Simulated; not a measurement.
Ra+, 87 electrons, occupied as [Rn] 6d1 (not the ground configuration).

Method: scalar-relativistic Kohn-Sham, PBE, spin-polarised, spherical densities, finite nucleus; open shells are filled with parallel spins first (spin-orbit coupling, left out, can overturn this in heavy ions); Fermi nuclear charge, rms radius 5.7211 fm; computed with a radial shooting solver on a logarithmic mesh with Libxc functionals.

Energy parts (eV):
part                       energy
total                  -679269.52
kinetic                 784433.72
electron-nucleus      -1707254.86
Hartree                 255416.85
exchange-correlation    -11865.22

Orbitals (lengths in bohr, moments of r in powers of bohr; <r^-3> diverges for s and p1/2; r(max) is where P^2 peaks; r(90%) holds 90 % of the orbital's charge):
| orbital | occ. | eigenvalue (eV) | <r^-3> | r(max) | <r> | r(90%) |
|---|---|---|---|---|---|---|
| 1s up | 1 | -104124.8 | - | 0.008785 | 0.01457 | 0.0269 |
| 1s down | 1 | -104124.9 | - | 0.008785 | 0.01457 | 0.0269 |
| 2s up | 1 | -19141.99 | - | 0.05166 | 0.06121 | 0.0954 |
| 2s down | 1 | -19141.99 | - | 0.05166 | 0.06121 | 0.0954 |
| 2p up | 3 | -16138.61 | 39410 | 0.04364 | 0.05640 | 0.0922 |
| 2p down | 3 | -16138.61 | 39410 | 0.04364 | 0.05640 | 0.0922 |
| 3s up | 1 | -4752.075 | - | 0.1459 | 0.1579 | 0.232 |
| 3s down | 1 | -4752.072 | - | 0.1459 | 0.1579 | 0.232 |
| 3p up | 3 | -3907.821 | 9394 | 0.1476 | 0.1611 | 0.241 |
| 3p down | 3 | -3907.819 | 9394 | 0.1476 | 0.1611 | 0.241 |
| 3d up | 5 | -3122.589 | 1084 | 0.1204 | 0.1463 | 0.226 |
| 3d down | 5 | -3122.583 | 1084 | 0.1204 | 0.1463 | 0.226 |
| 4s up | 1 | -1169.364 | - | 0.3260 | 0.3439 | 0.492 |
| 4s down | 1 | -1169.358 | - | 0.3260 | 0.3439 | 0.492 |
| 4p up | 3 | -892.9723 | 2407 | 0.3463 | 0.3687 | 0.533 |
| 4p down | 3 | -892.9670 | 2407 | 0.3463 | 0.3687 | 0.533 |
| 4d up | 5 | -597.0589 | 250.5 | 0.3502 | 0.3842 | 0.569 |
| 4d down | 5 | -597.0524 | 250.5 | 0.3502 | 0.3842 | 0.569 |
| 4f up | 7 | -277.2420 | 54.33 | 0.3080 | 0.3877 | 0.605 |
| 4f down | 7 | -277.2346 | 54.33 | 0.3080 | 0.3877 | 0.605 |
| 5s up | 1 | -246.8664 | - | 0.6889 | 0.7318 | 1.03 |
| 5s down | 1 | -246.8410 | - | 0.6889 | 0.7318 | 1.03 |
| 5p up | 3 | -164.3384 | 526.4 | 0.7653 | 0.8254 | 1.18 |
| 5p down | 3 | -164.3153 | 526.4 | 0.7653 | 0.8255 | 1.18 |
| 5d up | 5 | -73.8911 | 42.32 | 0.8809 | 0.9955 | 1.46 |
| 5d down | 5 | -73.8737 | 42.32 | 0.8810 | 0.9953 | 1.46 |
| 6s up | 1 | -39.6178 | - | 1.520 | 1.680 | 2.40 |
| 6s down | 1 | -39.4745 | - | 1.518 | 1.674 | 2.39 |
| 6p up | 3 | -21.4228 | 73.45 | 1.841 | 2.100 | 3.05 |
| 6p down | 3 | -21.0922 | 75.02 | 1.832 | 2.086 | 3.03 |
| 6d up | 1 | -5.7667 | 2.394 | 2.875 | 3.659 | 5.65 |
| 6d down | 0 | -5.1271 | 2.531 | 2.845 | 3.578 | 5.47 |

The highest occupied level is 6d up at -5.767 eV. Summed over all electrons, <r^2> = 74.54 bohr^2, which gives a Langevin (diamagnetic) susceptibility term of -59 x 10^-6 cm^3/mol.

Timing: the calculation behind this needed 0.42 s of wall time on one thread (processor not recorded).
